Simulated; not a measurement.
Exchange energies: the exact (Fock) value of the Kohn-Sham orbitals and density-functional approximations, as 100 (|E| - |E exact|)/|E exact|, negative where the magnitude is too small. Species: Cs [Xe] 6s1; Tc+ [Kr] 4d5 5s1; No [Rn] 5f14 7s2. Method: non-relativistic Kohn-Sham, PBE, spin-polarised, spherical densities, point nucleus; computed with a radial shooting solver on a logarithmic mesh with Libxc functionals. Every spin shell is full or empty, so the densities are truly spherical. Functionals are evaluated on that one density, not self-consistently.

functional             Cs       Tc+        No
exact (hartree)  -184.037  -124.213  -511.719
LDA                 -4.69     -5.16     -3.36
B88                 +0.01     +0.05     +0.09
PBE                 -0.43     -0.42     -0.29
revPBE              -0.31     -0.26     -0.22
PW91                -0.02     +0.01     +0.08
PW86                -0.24     -0.09     -0.42
OPTX                +1.30     +1.07     +2.22
WC                  -0.84     -0.90     -0.52
AM05                -4.39     -4.77     -3.20
TPSS                -0.33     -0.21     -0.45
revTPSS             -0.94     -0.87     -0.85
MS2                 -0.62     -0.51     -0.64
Tao-Mo              -0.83     -0.75     -0.79
MVS                 +0.05     +0.06     +0.05

Cost: 3 timed runs behind this took 0.19 to 0.32 s of wall time each, on one thread (processor not recorded).
